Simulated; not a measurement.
Reactions of CH₅ClGeO, SMILES `O[CH](Cl)[GeH3]`.

Isolated molecules relaxed with PBE0-D4/def2-TZVP; ΔE leaves out vibrations. CCSD(T)/CBS adds triple-zeta CCSD(T) − MP2 to the extrapolated MP2 energy (def2 sets, frozen cores). This one scheme is used for every species, atoms too. DFT in def2-TZVPP. B3LYP here is the variant with VWN-RPA as its local correlation; programs differ in this. Open shells (•) are unrestricted, without spin–orbit coupling. Spin–orbit coupling would lower the free atoms: a little for C, Cl, O; clearly for Ge. def2 core potentials past Kr. Bonds to Ge, In are less sure, by a few kJ/mol each and by 10 to 20 or more in all where they break to atoms, as the def2 sets lack core-valence functions. Scalar relativity is left out up to krypton. One conformer a species, not always the lowest.

```tsv
reaction	CCSD(T)/CBS(def2) (kJ/mol)
`O[CH](Cl)[GeH3]` → `C[O][GeH2][Cl]`	?
`O[CH](Cl)[GeH3]` + `N[SiH3]` → `[NH2][GeH3]` + `OC([SiH3])Cl`	38
`O[CH](Cl)[GeH3]` + `C[Si](F)(F)Cl` → `F[Si](F)(Cl)[GeH3]` + `CC(O)Cl`	5
`O[CH](Cl)[GeH3]` + `CF` → `FC[CH](Cl)[GeH3]` + H₂O	?
`O[CH](Cl)[GeH3]` + HCl → `OC(Cl)Cl` + GeH₄	33
`O[CH](Cl)[GeH3]` + `CN([SiH3])[SiH3]` → `C[N]([SiH3])[GeH3]` + `OC([SiH3])Cl`	37
`O[CH](Cl)[GeH3]` → C• + Cl• + Ge• + 5 H• + O•	?
`O[CH](Cl)[GeH3]` → `[OH][GeH2][CH2]Cl`	-110
`O[CH](Cl)[GeH3]` + H₂ → `Cl[CH2][GeH3]` + H₂O	-103
`O[CH](Cl)[GeH3]` + `C[N](C)[InH2]` → `C[N]([GeH3])[InH2]` + `CC(O)Cl`	-85
```

**Question.** Fill in the missing values. (An estimate is asked.)

**Answer.** Computed: `O[CH](Cl)[GeH3]` → `C[O][GeH2][Cl]`: -165.2 kJ/mol; `O[CH](Cl)[GeH3]` + `CF` → `FC[CH](Cl)[GeH3]` + H₂O: -59.8 kJ/mol; `O[CH](Cl)[GeH3]` → C• + Cl• + Ge• + 5 H• + O•: +2823.5 kJ/mol.

Largest T1 diagnostic: 0.017, for `C[N](C)[InH2]`.

Wall-clock times of runs on species here (2 to 13 atoms): PBE0-D4/def2-TZVPP single point (21 runs), 0.05 to 20 s each on 2 to 4 threads, plus one NVIDIA H100 GPU for one of the runs; PBE0-D4/def2-TZVP vibrational analysis (20 runs), 0.15 s to 9.5 min each on 2 to 4 threads, plus one NVIDIA H100 GPU for one of the runs. They ran on various AMD EPYC, Arm Neoverse and Intel Xeon processors (where recorded). Some hosts and some GPUs were shared with other jobs. The program was a development build.
